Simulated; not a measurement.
Reaction (formal exchange of groups at a B–S bond): `PBSP` + `OCS` → `PBS` + `OCSP`

Gas-phase electronic energies from the program, PBE0-D4/def2-TZVP geometries. CCSD(T)/CBS is the MP2 limit (def2-TZVPP, def2-QZVPP) plus CCSD(T) − MP2 in def2-TZVPP, frozen cores. One conformer a species, not always the lowest.

`PBSP`:

Cartesian coordinates in Å:
```
P -0.512 0.027 -2.451
B 0.268 -0.110 -0.729
S -0.640 0.413 0.705
P 0.844 0.299 2.233
H -0.143 -1.252 -2.932
H -1.863 -0.277 -2.156
H 1.411 -0.438 -0.630
H -0.007 -0.273 3.216
H 0.642 1.610 2.743
```

`OCS`:

Z-matrix (Å, degrees):
```
C
S 1 1.793
O 1 1.405 2 110.6
H 1 1.095 2 109.2 3 123.4
H 1 1.097 2 104.5 3 -120.8
H 2 1.343 1 96.4 3 -70.0
H 3 0.962 1 108.1 2 177.5
```

`PBS`:

Z-matrix (Å, degrees):
```
P
B 1 1.891
H 1 1.415 2 98.7
H 1 1.416 2 100.3 3 -98.8
S 2 1.773 1 125.8 3 139.5
H 2 1.194 1 119.3 3 -48.5
H 5 1.346 2 99.7 1 -7.6
```

`OCSP`:

```xyz
9

O    -0.709    1.379    0.534
C    -0.076    0.938   -0.619
S    -0.610   -0.702   -1.229
P     0.125   -2.036    0.207
H    -0.445    0.813    1.266
H     1.014    0.908   -0.516
H    -0.342    1.629   -1.420
H    -0.386   -1.439    1.396
H     1.429   -1.491    0.381
```

| species | CCSD(T)/CBS(def2) energy (Eh) |
| --- | --- |
| `PBSP` | -1107.47013 |
| `OCS` | -513.38917 |
| `PBS` | -765.92930 |
| `OCSP` | -854.93572 |

Problem. Work out ΔE.

Solution. ΔE = (-765.92930) + (-854.93572) − (-1107.47013) − (-513.38917) = -0.00572 Eh = -0.16 eV.

Largest T1 diagnostic among the species: 0.016.

Leaving LDA and LC-ωPBE aside and taking each functional with its dispersion term where it has one, the values, not all of them listed here, spread over 0.05 eV, from r2SCAN-D4 to BHLYP-D4. LDA lies −0.04 eV from PBE without D4. In def2-TZVPP, CCSD(T) changes the Hartree–Fock value by −0.04 eV (the triples alone add −0.01 eV) and MP2 changes it by −0.04 eV.

Wall-clock times of runs on species here (7 to 9 atoms): LC-wPBE/def2-TZVPP single point (4 runs), 1.2 to 6 s each; PBE0-D4/def2-TZVPP single point (4 runs), 1.2 to 7 s each; r2SCAN-D4/def2-TZVPP single point (4 runs), 1.9 to 10 s each; MP2/def2-QZVPP single point (4 runs), 7.5 to 42 s each; PBE0-D4/def2-TZVP relaxation (4 runs), 11 to 86 s each; PBE0-D4/def2-TZVP vibrational analysis (4 runs), 35 s to 4.5 min each. They ran on 2 threads of various Intel Xeon processors. The hosts were shared, so the times are rough. The program was a development build.
